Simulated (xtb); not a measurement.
Input for xtb:
```
$ xtb mol.xyz --gfn 2 --uhf 1 --vipea --json

# file mol.xyz
11

Cl     3.07597470    -0.77040127    -0.22727612
B      1.43084333    -0.29369213    -0.10388484
N      0.96159972     0.99837247    -0.03585883
B     -0.34415575     1.42193598     0.06336139
Cl    -0.87855374     3.05185431     0.14533252
N     -1.33340479     0.36585973     0.09942782
B     -0.95919836    -0.99587928     0.03576928
Cl    -2.15816795    -2.24069894     0.08047982
N      0.41266650    -1.32180818    -0.06509275
H     -2.30512899     0.63343657     0.17191337
H      0.71435169    -2.28504715    -0.11259200
```

### Question
What does this run give for the vertical electron affinity (with the method's empirical shift), vertical ionisation energy (with the method's empirical shift)?

### Answer

vertical electron affinity (with the method's empirical shift): 3.65 eV
vertical ionisation energy (with the method's empirical shift): 9.01 eV
